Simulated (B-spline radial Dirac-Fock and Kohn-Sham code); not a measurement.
Mt¹⁰¹⁺: scattering cross sections and density moments

System: Mt¹⁰¹⁺, [He] 2s2 2p4 (predicted ground configuration).

The computed values come from a radial finite-basis atomic code: relativistic Hartree-Fock (Dirac-Fock) wave functions, averaged over the configuration.

```
Sum of ⟨r⟩                          : 0.2665 bohr
Sum of ⟨r²⟩                         : 0.01288 bohr²
Sum of ⟨1/r⟩                        : 580.85 per bohr
Langevin diamagnetic susceptibility : -0.0102 × 10⁻⁶ cm³/mol
Lamb shielding (α²/3)Σ⟨1/r⟩         : 10310 ppm
```

Coherent scattering is the Thomson cross section weighted by f₀², without anomalous dispersion; incoherent scattering is Klein-Nishina weighted by S. The Lamb formula is the non-relativistic shielding expression. Electron correlation is left out. A dash stands where the photon energy is too low for the impulse approximation behind that column.

```
hν (keV)  coherent (b)  incoherent (b)  incoherent per electron (b)
       2         42.56               –                            –
       5         42.49               –                            –
  8.0478         42.36               –                            –
 17.4793         41.59               –                            –
      30         39.79               –                            –
      50         35.58               –                            –
     200         10.53               –                            –
     500         2.800           1.800                        0.225
```
